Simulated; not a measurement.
Neutral francium, configuration [Rn] 7s1. All-electron calculation, scalar-relativistic Kohn-Sham, exchange-only LDA, spin-polarised, spherical densities, finite nucleus; open shells are filled with parallel spins first (spin-orbit coupling, left out, can overturn this in heavy ions); Fermi nuclear charge, rms radius 5.6951 fm. Program: a radial shooting solver on a logarithmic mesh with Libxc functionals.

Normalised radial functions P(r) = r R(r), r in bohr:

```
   r/bohr * 7p up (the largest magnitude, 0.362, reaches the edge; | marks zero)
 0.002269                             *
 0.003201                             *
 0.004516                             *
  0.00637                             *
 0.008985                             |*
  0.01267                             |*
  0.01788                             | *
  0.02502                             | *
  0.03529                             | *
  0.04978                             |*
  0.07021                            *|
  0.09904                          *  |
   0.1397                           * |
   0.1971                             |*
   0.2758                             |   *
    0.389                             | *
   0.5487                        *    |
    0.774                        *    |
    1.092                             |  *
     1.54                             |         *
    2.172                             |        *
     3.04                           * |
    4.288            *                |
    6.048  *                          |
    8.532  *                          |
    12.03            *                |
    16.98                      *      |
    23.95                           * |
```

7p up (empty): eigenvalue -0.514 eV, 5 radial nodes at r = 0.0641, 0.183, 0.427, 0.994, 2.86 bohr, <r> = 8.56 bohr, 90 % of the charge inside 12.9 bohr.

The run behind this took 7.1 s of wall time on one thread (processor not recorded).
